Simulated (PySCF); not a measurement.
# Correlation energy of Yb⁺ (ytterbium, charge +1)

[Xe] 4f13 5d1 6s1, one real determinant (an excited configuration). Calculation: PySCF 2.14, in cc-pVDZ-X2C (8s7p5d3f1g, 84 functions); scalar relativity by spin-free X2C-1e. Frozen: [Kr] 4d10; 23 electrons correlated.

```csv
level,correlation energy (mhartree)
CCSD,-791.55
(T),-22.31
CCSD(T),-813.86
```

Diagnostics: T1 = 0.010, D1 = 0.0314, largest double amplitude 0.041.

The real determinant used has ⟨L²⟩ near 18 against 30 for a pure H term, so it mixes terms. Spin-orbit coupling, absent here, splits the open shell strongly.

Cost of the coupled-cluster step: about 50 core-seconds, for 23 correlated electrons.

The reference is one real determinant that mixes LS terms of this configuration.
